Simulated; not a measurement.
**Reading a saddle point**

A first-order saddle point of C2H7AlClN, closed shell, PBE0-D4/def2-TZVP, with one imaginary mode of 730i cm⁻¹:

Al1  (0.569, -0.026, 1.070)
C2  (1.197, 1.454, -0.381)
N3  (-0.590, -0.620, 0.019)
C4  (-1.642, -1.525, -0.297)
H5  (0.281, 0.601, -0.538)
Cl6  (1.740, 0.195, 2.790)
H7  (2.245, 1.142, -0.372)
H8  (1.050, 2.302, 0.294)
H9  (0.999, 1.829, -1.389)
H10  (-2.588, -0.996, -0.479)
H11  (-1.419, -2.096, -1.208)
H12  (-1.842, -2.261, 0.492)
(Å)

Basis: def2-TZVPP and def2-QZVPP; cores frozen in the correlated methods. Extrapolation: Hartree–Fock as exp(−7.88 √X), correlation as X^−2.97.

Which contacts change along the imaginary mode, and what lies on either side? (Judge from chemistry; the calculation decides.)

The calculation gives: The step is C₂H₇AlClN ([CH3][NH][Al]([CH3])[Cl]) → CH₃AlClN ([CH3][N][Al][Cl]) + CH₄, with the molecules in contact on both sides. Shortening one way: C2–H5; lengthening the same way: Al1–C2, N3–H5.
| pair | one side (Å) | saddle (Å) | other side (Å) |
| --- | --- | --- | --- |
| C2–H5 | 3.39 | 1.26 | 1.10 |
| Al1–C2 | 1.94 | 2.17 | 3.19 |
| N3–H5 | 1.01 | 1.60 | 3.10 |

Which side is lower, and how far does the saddle lie above each? (Judge from chemistry; the value comes from the calculation.)

The calculation gives: The side with Al1–C2, N3–H5 short is lower by 67.89 kcal/mol; the saddle lies 76.37 kcal/mol above it and 8.48 kcal/mol above the other (CCSD(T) at an estimated basis limit (MP2 extrapolated from triple and quadruple zeta, plus CCSD(T) − MP2 in triple zeta); electronic energies).

T1 diagnostic: at most 0.018. The end structure is not quite a true minimum (one mode of 37i cm⁻¹).

Labels in which every atom is bracketed show which atoms are joined, not bond orders.

For scale, one of the runs: CCSD(T)/def2-TZVPP, 275 basis functions, launched by `dft run in.yaml --threads 8 --pin off --events-out ev --progress --plain --max-ram 19148MiB`. Hardware: 8 CPU threads of an Arm Neoverse V1, shared host. Wall time 2.2 min; peak host memory 7.2 GiB.
